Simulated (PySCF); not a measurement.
**[RuCp(CO)2(H2S)]+: 2 charge schemes on one density**

Species: [RuCp(CO)2(H2S)]+, C7H7O2RuS (charge +1 and singlet state).
Geometry (PBE0-D3(BJ)/def2-SVP, Å), atoms numbered from 1 in this order:
```
atom  x, y, z in Å
Ru1    0.0623    0.1036   -0.4208
C2     0.2835   -1.0142    1.5062
C3    -1.0901   -0.6019    1.3607
C4    -1.1160    0.8138    1.3338
C5     0.2322    1.2945    1.4171
C6     1.0856    0.1501    1.5639
H7     0.6393   -2.0410    1.5903
H8    -1.9560   -1.2620    1.3186
H9    -2.0088    1.4336    1.2440
H10    0.5428    2.3378    1.4527
H11    2.1692    0.1742    1.6823
C12    1.6500    0.4997   -1.3687
O13    2.6234    0.7386   -1.9057
C14   -0.9446    1.1773   -1.6060
O15   -1.5757    1.8437   -2.2771
S16   -0.3417   -1.9057   -1.6609
H17   -1.0769   -1.5725   -2.7495
H18    0.7653   -2.1526   -2.4032
```

Density: PBE0/pcSseg-1 (def2-TZVP on Ru) (PySCF); schemes: Mulliken and ESP-fitted. Isolated species at its PBE0-D3(BJ)/def2-SVP geometry, gas phase. Atoms past krypton carry effective core potentials; spin–orbit coupling is left out.

**Question.** Which atoms carry the lowest charge in the Mulliken and ESP-fitted schemes?

**Answer.** The schemes don't all agree: Mulliken Ru1 (-0.647); ESP-fitted S16 (-0.168).

**Question.** At which atom do the 2 schemes differ most?

**Answer.** At Ru1: from -0.647 (Mulliken) to -0.126 e (ESP-fitted), 0.521 e apart.

**Question.** For which atoms does the sign change between the 2 schemes (beyond +0.03 e in one, beyond −0.03 e in another)?

**Answer.** S16.

**Question.** Tabulate the Mulliken and ESP-fitted charges.

**Answer.** In e:

```tsv
atom	environment	Mulliken	ESP-fitted
Ru1	ruthenium bonded to 7 C and S	-0.647	-0.126
C2	carbon bonded to 2 C, Ru and H	-0.020	-0.115
C3	carbon bonded to 2 C, Ru and H	-0.025	-0.047
C4	carbon bonded to 2 C, Ru and H	+0.026	-0.070
C5	carbon bonded to 2 C, Ru and H	-0.027	-0.040
C6	carbon bonded to 2 C, Ru and H	+0.019	-0.037
H7	hydrogen on C2	+0.156	+0.199
H8	hydrogen on C3	+0.157	+0.177
H9	hydrogen on C4	+0.159	+0.184
H10	hydrogen on C5	+0.159	+0.153
H11	hydrogen on C6	+0.158	+0.178
C12	carbon bonded to O and Ru	+0.372	+0.230
O13	oxygen bonded to C	-0.169	-0.124
C14	carbon bonded to O and Ru	+0.366	+0.252
O15	oxygen bonded to C	-0.168	-0.131
S16	sulfur bonded to Ru and 2 H	+0.059	-0.168
H17	hydrogen on S16	+0.213	+0.245
H18	hydrogen on S16	+0.212	+0.241
```

Mean size of the charges over all atoms: Mulliken 0.173 e, ESP-fitted 0.151 e. Each set sums to the total charge, 1, to within 0.001 e. The ESP scheme fits charges at the nuclei, held to the total charge, to the electrostatic potential on points at 1.4 to 2.0 times the van der Waals radii.

**Question.** How many electrons does the ESP-fitted scheme count on O13?

**Answer.** Z − q = 8 − (-0.124) = 8.124.

**Question.** Sum the charges by element, for elements with more than one atom.

**Answer.** 
| element | atoms | Mulliken | ESP-fitted |
| --- | --- | --- | --- |
| C | 7 | +0.711 | +0.172 |
| H | 7 | +1.213 | +1.377 |
| O | 2 | -0.337 | -0.255 |

The PBE0/pcSseg-1 Ru:def2-TZVP NMR shielding run behind this (18 atoms in its input) took 3.3 min on one thread of AMD EPYC, with a peak memory of 1.5 GiB. The host was shared with other jobs, which can slow a run.
